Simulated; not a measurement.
Au II, configuration [Xe] 4f14 5d9.5 6s0.5 (fractional occupations, a model configuration).

Method: non-relativistic Kohn-Sham, SCAN, spin-polarised, spherical densities, point nucleus; open shells are filled with parallel spins first; meta-GGA in the generalised Kohn-Sham scheme; relativity is left out, which matters for an element this heavy; computed with a radial shooting solver on a logarithmic mesh with Libxc functionals.

Energy parts (eV):
total: -486271.36
kinetic: 486154.08
electron-nucleus: -1157498.96
Hartree: 194408.31
exchange-correlation: -9334.79

Orbitals (lengths in bohr, moments of r in powers of bohr; r(90%) holds 90 % of the orbital's charge):
1s up: occ. 1; eigenvalue (eV) -73165.60; <r^4> 6.074e-07; <r> 0.01917; r(90%) 0.0341
1s down: occ. 1; eigenvalue (eV) -73165.58; <r^4> 6.074e-07; <r> 0.01917; r(90%) 0.0341
2s up: occ. 1; eigenvalue (eV) -12240.11; <r^4> 0.00009766; <r> 0.08068; r(90%) 0.124
2s down: occ. 1; eigenvalue (eV) -12240.08; <r^4> 0.00009766; <r> 0.08068; r(90%) 0.124
2p up: occ. 3; eigenvalue (eV) -11763.10; <r^4> 0.00006122; <r> 0.06821; r(90%) 0.110
2p down: occ. 3; eigenvalue (eV) -11763.07; <r^4> 0.00006122; <r> 0.06821; r(90%) 0.110
3s up: occ. 1; eigenvalue (eV) -2883.926; <r^4> 0.003316; <r> 0.2035; r(90%) 0.297
3s down: occ. 1; eigenvalue (eV) -2883.910; <r^4> 0.003316; <r> 0.2035; r(90%) 0.297
3p up: occ. 3; eigenvalue (eV) -2657.402; <r^4> 0.002940; <r> 0.1941; r(90%) 0.289
3p down: occ. 3; eigenvalue (eV) -2657.384; <r^4> 0.002940; <r> 0.1941; r(90%) 0.289
3d up: occ. 5; eigenvalue (eV) -2236.266; <r^4> 0.001966; <r> 0.1697; r(90%) 0.262
3d down: occ. 5; eigenvalue (eV) -2236.238; <r^4> 0.001966; <r> 0.1697; r(90%) 0.262
4s up: occ. 1; eigenvalue (eV) -622.4978; <r^4> 0.07332; <r> 0.4478; r(90%) 0.640
4s down: occ. 1; eigenvalue (eV) -622.4603; <r^4> 0.07331; <r> 0.4478; r(90%) 0.640
4p up: occ. 3; eigenvalue (eV) -524.1062; <r^4> 0.07942; <r> 0.4523; r(90%) 0.654
4p down: occ. 3; eigenvalue (eV) -524.0628; <r^4> 0.07940; <r> 0.4523; r(90%) 0.654
4d up: occ. 5; eigenvalue (eV) -344.3453; <r^4> 0.09497; <r> 0.4610; r(90%) 0.686
4d down: occ. 5; eigenvalue (eV) -344.2907; <r^4> 0.09492; <r> 0.4610; r(90%) 0.686
4f up: occ. 7; eigenvalue (eV) -105.3769; <r^4> 0.1652; <r> 0.4868; r(90%) 0.777
4f down: occ. 7; eigenvalue (eV) -105.3016; <r^4> 0.1647; <r> 0.4866; r(90%) 0.777
5s up: occ. 1; eigenvalue (eV) -97.0529; <r^4> 2.056; <r> 1.029; r(90%) 1.47
5s down: occ. 1; eigenvalue (eV) -96.6881; <r^4> 2.050; <r> 1.028; r(90%) 1.47
5p up: occ. 3; eigenvalue (eV) -65.9260; <r^4> 3.046; <r> 1.119; r(90%) 1.62
5p down: occ. 3; eigenvalue (eV) -65.5373; <r^4> 3.023; <r> 1.118; r(90%) 1.62
5d up: occ. 5; eigenvalue (eV) -17.9524; <r^4> 14.03; <r> 1.521; r(90%) 2.36
5d down: occ. 4.5; eigenvalue (eV) -17.4173; <r^4> 13.43; <r> 1.509; r(90%) 2.34
6s up: occ. 0.5; eigenvalue (eV) -11.6084; <r^4> 142.1; <r> 2.915; r(90%) 4.27

The highest occupied level is 6s up at -11.608 eV. The electron density at the nucleus is 3.538e+05 e/bohr^3. The density falls to 0.001 e/bohr^3 at r = 3.89 bohr. Summed over all electrons, <r^2> = 50.49 bohr^2, which gives a Langevin (diamagnetic) susceptibility term of -40 x 10^-6 cm^3/mol. The spin density at the nucleus is 8.758 e/bohr^3 (1s 0.008, 2s 0.016, 3s -0.022, 4s 0.130, 5s -0.276, 6s 8.902). Spin moment in Bohr magnetons: 1.

Empty levels of this run are not shown, since the potential may be unsettled where no density lies.

Time and hardware: the calculation behind this needed 0.48 s (wall time) on one thread (processor not recorded).
